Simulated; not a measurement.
Values are calculated unless marked as measured or tabulated.
Exchange energies: the exact (Fock) value of the Kohn-Sham orbitals and density-functional approximations, as 100 (|E| - |E exact|)/|E exact|, negative where the magnitude is too small. Species: Ne [Ne]; Rf3+ [Rn] 5f14 7s1; Mn2+ [Ar] 3d5; Fr+ [Rn]. Level of theory: non-relativistic Kohn-Sham, PBE, spin-polarised, spherical densities, point nucleus (a radial shooting solver on a logarithmic mesh with Libxc functionals). Every spin shell is full or empty, so the densities are truly spherical. Functionals are evaluated on that one density, not self-consistently.

| functional | Ne | Rf3+ | Mn2+ | Fr+ |
|---|---|---|---|---|
| exact (hartree) | -12.0448 | -527.299 | -50.6279 | -394.255 |
| LDA | -8.71 | -3.35 | -6.54 | -3.71 |
| PBE | -0.14 | -0.31 | -0.39 | -0.38 |
| RPBE | +0.62 | -0.21 | 0.00 | -0.27 |
| PW86 | +1.14 | -0.45 | +0.35 | -0.46 |
| AM05 | -7.36 | -3.20 | -5.86 | -3.53 |
| B86b | +0.55 | 0.00 | +0.16 | -0.05 |
| G96 | +0.47 | +0.50 | +0.32 | +0.43 |
| Tao-Mo | +0.55 | -0.81 | -0.35 | -0.87 |
| TASK | -2.47 | -1.62 | -2.69 | -1.79 |

Timing: 4 timed runs behind this took 0.08 to 0.25 s of wall time each, on one thread (processor not recorded).
